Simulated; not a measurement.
Fractional charge and spin in the 7s shell of rutherfordium: the spin-up occupation runs from 0 to 1 and the spin-down occupation from 0 to 1; the fullest corner is Rf2+, [Rn] 5f14 7s(up 1, down 1). Calculated with a radial shooting solver on a logarithmic mesh with Libxc functionals: scalar-relativistic Kohn-Sham, r2SCAN, spin-polarised, spherical densities, finite nucleus; meta-GGA in the generalised Kohn-Sham scheme; Fermi nuclear charge, rms radius of each element as measured or else 0.836 A^(1/3) + 0.57 fm. Energy (eV) minus the two flat planes that join the four corners (they meet along the diagonal where the two added fractions sum to one electron); zero is where a piecewise linear energy would lie.

down \ up       0     0.5       1
0           0.000  -0.777   0.000
0.5        -0.777   0.560  -0.738
1           0.000  -0.738   0.000

Corners above the fullest one (they belong to Rf3+ and the next ion): (up 1, down 0) 23.409 eV, (up 0, down 1) 23.409 eV, (up 0, down 0) 55.123 eV. With half an added electron in each spin the energy lies 0.560 eV from the planes (fractional-spin error, the static-correlation error of a stretched bond), and with half an added electron in spin up alone -0.777 eV (fractional-charge error). For a frontier s shell over closed shells the exact functional lies on the planes.

Timing: 6 timed runs behind this needed 0.39 to 0.44 s of wall time each (median 0.42 s), on one thread (processor not recorded).
